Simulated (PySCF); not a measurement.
Mapped SMILES: `[CH2:1]1[CH2:2][CH:3]1[CH:4]1[CH2:5][SiH2:6][CH2:7]1`. Each H is labelled by its parent atom. Ha(C5), Ha(Si6), Ha(C7) are cis to C3 on the ring; Ha(C1), Ha(C2) are cis to C4 on the ring; Hb(C5), Hb(Si6), Hb(C7) are trans to C3 on the ring; Hb(C1), Hb(C2) are trans to C4 on the ring.

All values are calculated (PySCF 2.14.0 with density-fitted response routines): shielding tensors at PBE0/pcSseg-1 (GIAO), GFN2-xTB geometry. Rapidly exchanging positions averaged, non-relativistic, isolated molecule, single conformer.

Predict the 2D correlation tables (HSQC, COSY, HMBC).

Answers



HSQC (one-bond C–H):
```
                  δH            δC
1.71 (Hb(C5)/Hb(C7))  17.5 (C5/C7)
1.40 (Ha(C5)/Ha(C7))  17.5 (C5/C7)
        1.38 (H(C4))     42.1 (C4)
        0.70 (H(C3))     26.1 (C3)
0.48 (Hb(C1)/Hb(C2))   6.4 (C1/C2)
0.07 (Ha(C1)/Ha(C2))   6.4 (C1/C2)
```

COSY cross peaks (H two or three bonds apart, from the bond graph; peaks can be absent where the dihedral angle is near 90°):
```
                  δH                    δH
      4.69 (Ha(Si6))        4.62 (Hb(Si6))
      4.69 (Ha(Si6))  1.71 (Hb(C5)/Hb(C7))
      4.69 (Ha(Si6))  1.40 (Ha(C5)/Ha(C7))
      4.62 (Hb(Si6))  1.71 (Hb(C5)/Hb(C7))
      4.62 (Hb(Si6))  1.40 (Ha(C5)/Ha(C7))
1.71 (Hb(C5)/Hb(C7))  1.40 (Ha(C5)/Ha(C7))
1.71 (Hb(C5)/Hb(C7))          1.38 (H(C4))
1.40 (Ha(C5)/Ha(C7))          1.38 (H(C4))
        1.38 (H(C4))          0.70 (H(C3))
        0.70 (H(C3))  0.48 (Hb(C1)/Hb(C2))
        0.70 (H(C3))  0.07 (Ha(C1)/Ha(C2))
0.48 (Hb(C1)/Hb(C2))  0.07 (Ha(C1)/Ha(C2))
```

HMBC (two and three bonds, from the bond graph; two-bond peaks within aromatic rings are usually weak or absent):
```
                  δH                                    δC
      4.69 (Ha(Si6))               42.1 (C4), 17.5 (C5/C7)
      4.62 (Hb(Si6))               42.1 (C4), 17.5 (C5/C7)
1.71 (Hb(C5)/Hb(C7))    42.1 (C4), 26.1 (C3), 17.5 (C5/C7)
1.40 (Ha(C5)/Ha(C7))    42.1 (C4), 26.1 (C3), 17.5 (C5/C7)
        1.38 (H(C4))  26.1 (C3), 17.5 (C5/C7), 6.4 (C1/C2)
        0.70 (H(C3))  42.1 (C4), 17.5 (C5/C7), 6.4 (C1/C2)
0.48 (Hb(C1)/Hb(C2))     42.1 (C4), 26.1 (C3), 6.4 (C1/C2)
0.07 (Ha(C1)/Ha(C2))     42.1 (C4), 26.1 (C3), 6.4 (C1/C2)
```

Chemical shifts δ = σref − σ; ¹H (31.72 ppm), ¹³C (186.93 ppm) against TMS, all at this level.

Short H···H contacts in this conformer between protons four or more bonds apart (candidates for NOE cross peaks, intensity ∝ r⁻⁶): H(C3)···Ha(C7) 2.51 Å, Ha(C1)···H(C4) 2.53 Å.

Shifts are as computed. Against solution values, carbons near 30 ppm lie about +3 ppm off and those near 130 ppm about +5 ppm (rms about the fit 2.1 ppm; single classes can miss by 10 ppm). Of 1328 compounds with measured shifts, 309 miss one by over three times the rms of a fit or turn the order of signals round; such compounds aren't used in these exercises. Signals without a measured value on file couldn't be tested in this way; 1H shifts scatter by 0.2 ppm about their fit, and single ones miss by 0.5 ppm.

Cost: the PBE0/pcSseg-1 NMR shielding run behind this (19 atoms in its input) took 34 s (wall time) on one thread of Arm Neoverse V1, with a peak memory of 0.85 GiB. The host was shared with other jobs.
